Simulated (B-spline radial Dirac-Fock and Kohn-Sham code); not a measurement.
**X-ray scattering factor of Lr⁹³⁺**

System: Lr⁹³⁺ in the configuration 1s2 2s2 2p6.

Model: Dirac-Fock orbitals of the configuration average with a finite nucleus. Program: a radial finite-basis atomic code. f₀ is the Fourier transform of the spherical electron density, S the Waller-Hartree incoherent function, and s = sin θ/λ. The electron scattering factor follows from the Mott-Bethe formula f_e = 0.023934 Å⁻¹·(Z − f₀)/s².

```tsv
s (Å⁻¹)	f₀	S	f_e (Å)
0	10.000	0.000	–
0.03	10.000	0.000	2473.184
0.04	10.000	0.000	1391.167
0.05	10.000	0.000	890.348
0.07	9.999	0.001	454.261
0.09	9.999	0.001	274.801
0.12	9.998	0.003	154.577
0.15	9.997	0.004	98.931
0.2	9.994	0.007	55.650
0.26	9.990	0.012	32.931
0.34	9.983	0.021	19.258
0.44	9.971	0.035	11.501
0.57	9.951	0.059	6.855
0.74	9.918	0.099	4.068
0.95	9.865	0.162	2.470
1.24	9.772	0.273	1.451
1.61	9.621	0.453	0.862
2.09	9.373	0.744	0.513
2.71	8.978	1.197	0.306
3.52	8.362	1.882	0.183
4.57	7.460	2.842	0.109
5.94	6.239	4.070	0.066
7.71	4.802	5.436	0.040
```

f₀ starts at the number of electrons, 10, and has fallen to half at s ≈ 7.47 Å⁻¹. The sum of ⟨r²⟩ over the electrons is 0.02042 bohr². For an ion f_e diverges as s goes to zero, because of the net charge.

Values without a named source are computed, but for edge energies of neutral atoms, which are taken from tables.
